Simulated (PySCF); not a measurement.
Gas-phase reaction: C2HF5 + HF ⇌ 2 CHF3

Energies from PySCF, thermal terms from the rigid-rotor harmonic-oscillator model, ideal gas at 1 bar. † marks an energy on the PBE0/def2-TZVP geometry and frequencies; other levels use their own. MP2 freezes the core. 6-31G* has spherical d functions here. All species are closed-shell singlets. MP2 isn't extrapolated to the basis-set limit.

```tsv
level	ΔH°(298 K), kJ
BLYP/def2-TZVP†	-32
HF/6-31G*	[?]
HF/def2-TZVP†	[?]
M06-2X/def2-TZVP†	[?]
MP2/def2-SVP†	-26
PBE/def2-SVP	-42
PBE0/def2-QZVP†	-18
PBE0/def2-TZVP	[?]
r2SCAN/def2-TZVP†	-23
LDA/def2-TZVP†	-19
```

Problem. Some entries are withheld; supply them.

Solution. 
- HF/6-31G*, ΔH°(298 K), kJ: -57
- HF/def2-TZVP†, ΔH°(298 K), kJ: -37
- M06-2X/def2-TZVP†, ΔH°(298 K), kJ: -20
- PBE0/def2-TZVP, ΔH°(298 K), kJ: -24
